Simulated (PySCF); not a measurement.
Mean harmonic wavenumber (cm⁻¹) of eight silicon and germanium compounds: PBE-D3(BJ) beside ωB97X-D3(BJ), computed with PySCF for isolated molecules in the bases named; differences from unrounded values. The eight are the first of their class met in an unordered collection, after screening for sound electronic states; none was chosen by its value. Each level has its own optimised geometry.

```tsv
molecule	basis	ωB97X-D3(BJ)	PBE-D3(BJ)	difference
C3H5NOSi, SMILES O[Si@H]1C=CN=C1	def2-SVP	1266	1206	-61
N,N-disilylmethanamine (CH₉NSi₂), SMILES CN([SiH3])[SiH3]	def2-SVP	1273	1216	-56
C₄H₃FSi, SMILES C#C[SiH](F)C#C	def2-SVP	1074	1023	-51
Si(F)2(GeH3)(OH) (F₂GeH₄OSi), SMILES O[Si](F)(F)[GeH3]	def2-SVP	934	888	-46
C2H9NOSi2, SMILES CN1C[Si@@H](O)[SiH2]1	def2-SVP	1269	1209	-59
C4H5NSi, SMILES C1C[SiH2]C=1C#N	def2-SVP	1234	1176	-59
Ge(F)2(SH)2 (F2GeH2S2), SMILES [F][Ge]([F])([SH])[SH]	def2-SVP	717	674	-43
Ge(OH)3(NH2) (GeH₅NO₃), SMILES [Ge]([OH])([NH2])([OH])[OH]	def2-SVP	1239	1188	-51
```

PBE-D3(BJ) lies below ωB97X-D3(BJ) in 8 and above it in 0 of the eight; the mean signed difference is -53 and the largest -61 cm⁻¹.
